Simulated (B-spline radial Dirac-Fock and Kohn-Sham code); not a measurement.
Model: relaxed Dirac-Fock hole states (ΔSCF) with Breit and QED corrections and a finite nucleus. Program: a radial finite-basis atomic code. Free atoms and ions in their tabulated ground configurations, energies from the vacuum level.

Q: Order these levels by binding energy, lowest first.
A. Pa²⁺ 5s
B. Pa⁴⁺ 5s
C. Re⁵⁺ 4p3/2
D. Tc 3p1/2
E. Sm⁵⁺ 4s
F. Ni⁶⁺ 3s

A: F (247.4 eV), A (331.4 eV), B (358.4 eV), E (443.7 eV), D (461.8 eV), C (526.4 eV).

Values without a named source are computed, but for edge energies of neutral atoms, which are taken from tables.
